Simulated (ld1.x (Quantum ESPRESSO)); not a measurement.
## PBE PAW dataset for Ti (Z = 22), scalar-relativistic all-electron reference.

Input for ld1.x (Quantum ESPRESSO) 7.5:

```
&input
   title='Ti', zed=22., rel=1, dft='PBE', iswitch=3,
   config='[Ar] 3d2 4s2 4p0',
   nld=3, rlderiv=2.15, eminld=-7.0, emaxld=5.0, deld=0.02
 /
 &inputp
   pseudotype=3, lpaw=.true., tm=.true., lloc=-1, rcloc=1.85,
   nlcc=.true.,
   which_augfun='PSQ', rmatch_augfun=1.20,
   file_pseudopw='Ti.UPF', file_wfcaegen='ae.wfc', file_wfcncgen='nc.wfc', file_beta='beta', file_chi='chi', file_wfcusgen='us.wfc'
 /
6
3S  1  0   2.00   0.00  1.40  1.85  0.0
4S  2  0   2.00   0.00  1.40  1.85  0.0
3P  2  1   6.00   0.00  1.60  1.95  0.0
4P  3  1   0.00   0.00  1.60  1.95  0.0
3D  3  2   2.00   0.00  1.25  1.50  0.0
3D  3  2   0.00   1.50  1.25  1.50  0.0
 &test
   configts(1)='3s2 3p6 3d2 4s2 4p0'
 /
```

Command:

```bash
ld1.x < Ti.in > Ti.out
```

The program printed (shortened: banner, matrices, multipoles, cross overlaps and the repeated all-electron block are left out):

```
[... start of the log left out ...]
     s(4S/4S) =  1.000000  <r> =   3.5139  <r2> =   14.2499  r(max) =   2.9196
     s(4P/4P) =  1.000000  <r> =   4.8655  <r2> =   27.9402  r(max) =   3.7960

     ------------------------ End of All-electron run ------------------------

     --------------------- Generating PAW atomic setup --------------------

      Generating local potential from pseudized AE potential:
      Matching radius rcloc =   1.8500

      Local pseudo, rcloc= 1.839 Estimated cut-off energy=     7.31 Ry

      Computing core charge for nlcc:

       r > 0.52 : true rho core
       r < 0.52 : rho core = a sin(br)/r    a=  22.57  b=   5.13

      Integrated core pseudo-charge :   3.01
      Wfc-us  3S rcutus= 1.839  Estimated cut-off energy=    16.39 Ry
      Wfc-us  4S rcutus= 1.839  Estimated cut-off energy=    33.84 Ry
      Wfc-us  3P rcutus= 1.933  Estimated cut-off energy=    22.83 Ry
      Wfc-us  4P rcutus= 1.933  Estimated cut-off energy=    43.19 Ry
      Wfc-us  3D rcutus= 1.505  Estimated cut-off energy=    50.16 Ry
      Wfc-us  3D rcutus= 1.505  Estimated cut-off energy=    65.94 Ry

     Required augmentation: PSQ   radius:    1.200000

     Q pseudized with Bessel functions
     Expected ecutrho=     293.1842 due to l1=  2   l2=  2

 %%%%%%%%%%%%%%%%%%%%%%%%%%%%%%%%%%%%%%%%%%%%%%%%%%%%%%%%%%%%%%%%%%%%%%%%%%%%%%
     Error in routine new_paw_hamiltonian (1):
     negative rho
 %%%%%%%%%%%%%%%%%%%%%%%%%%%%%%%%%%%%%%%%%%%%%%%%%%%%%%%%%%%%%%%%%%%%%%%%%%%%%%

     stopping ...
```

The run stopped because the spherical valence density built from the smooth waves and the augmentation charge turned negative at some radius.

The run took about 0.15 s on one core of a shared server CPU.
